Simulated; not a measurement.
Harmonic frequencies (cm⁻¹) at PBE0-D4/def2-TZVP from the program: 114, 228, 353, 373, 484, 623, 725, 916, 1023, 1106, 1165, 1248, 1283, 1318, 1408, 1439, 1488, 3065, 3133, 3140, 3806.

Each molecule was computed in one conformer, which needn't be the lowest.

(1) Which molecule is it?
A. `NC#[C][GeH3]`
B. `[AlH2][B]1CC1`
C. `B[S][GaH][Cl]`
D. `OC(Cl)CF`

Answers

(1) D.

Wall-clock times of runs on species here: PBE0-D4/def2-TZVP vibrational analysis (4 runs), 72 s to 2.7 min each. They ran on 2 to 4 threads of Arm Neoverse V1 or Intel Xeon Platinum 8581C. Shared hosts; development build.
